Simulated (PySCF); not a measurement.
Intended: CH3BCl2S (SMILES CSB(Cl)Cl), singlet, at a GFN2-xTB geometry, CASSCF(2,3)/STO-3G (PySCF).

Input for PySCF:
```python
from pyscf import gto, scf, mcscf
import numpy

mol = gto.M(
    atom='''
B     0.016082    0.017057    0.389283
Cl   -0.307772   -0.347060    2.048249
Cl    1.148066    1.277998    0.012603
S    -0.824341   -0.915724   -0.889049
C    -0.169298   -0.183183   -2.430213
H    -0.419724    0.871507   -2.462515
H    -0.646479   -0.712607   -3.247214
H     0.906037   -0.319441   -2.465101
''',
    basis='sto-3g',
    charge=0,
    spin=0,
    verbose=3,
)

mf = scf.RHF(mol)
mf.kernel()
mc = mcscf.CASSCF(mf, 41, 2)
mc.fix_spin_(ss=0.0)
mc.kernel()
occ = numpy.linalg.eigvalsh(mc.fcisolver.make_rdm1(mc.ci, mc.ncas, mc.nelecas))[::-1]
ss = mc.fcisolver.spin_square(mc.ci, mc.ncas, mc.nelecas)[0]
print('natural occupations', occ.round(4), ' <S^2>', round(ss, 4))
```

Output, abridged:

```
converged SCF energy = -1365.98752095997
Traceback (most recent call last):
  File "input.py", line 25, in <module>
  File "site-packages/pyscf/mcscf/mc1step.py", line 870, in kernel
  File "site-packages/pyscf/mcscf/casci.py", line 878, in check_sanity
AssertionError
```

Task: Find the mistake and give the fix.

Result: The active space reaches past the basis. The run stops with an error: `AssertionError`. Mend: 3 orbitals.
```diff
 mf.kernel()
-mc = mcscf.CASSCF(mf, 41, 2)
+mc = mcscf.CASSCF(mf, 3, 2)
 mc.fix_spin_(ss=0.0)
```
The mended run converges to -1365.99923 Eh.
